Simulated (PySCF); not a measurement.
Positional isomers: pyridine boryl. Gas-phase values, no solvent. One relaxed conformer stands for each flexible species; it need not be the lowest. Strings in code marks are SMILES.

The S1 excitation (TDA) from two functionals at the same geometries (B3LYP-D3(BJ)/def2-SVP), both in PySCF: PBE-D3(BJ)/def2-TZVP and M06-2X/def2-TZVP. Excitations are Tamm–Dancoff values on a coarser integration grid. The basis has no diffuse functions, so Rydberg states are missing or too high.

```
species        PBE-D3(BJ)/def2-TZVP (eV)  M06-2X/def2-TZVP (eV)
-------------  -------------------------  ---------------------
`Bc1ccccn1`                         2.73                   3.81
`c1ccc(cn1)B`                       2.84                   4.24
`Bc1ccncc1`                         2.78                   4.04
```

Over these rows, drawn at random from the members with no instability flagged (it was tested for open shells, ions and some series alone), PBE minus M06-2X: mean -1.25 eV, from -1.40 eV to -1.08 eV.
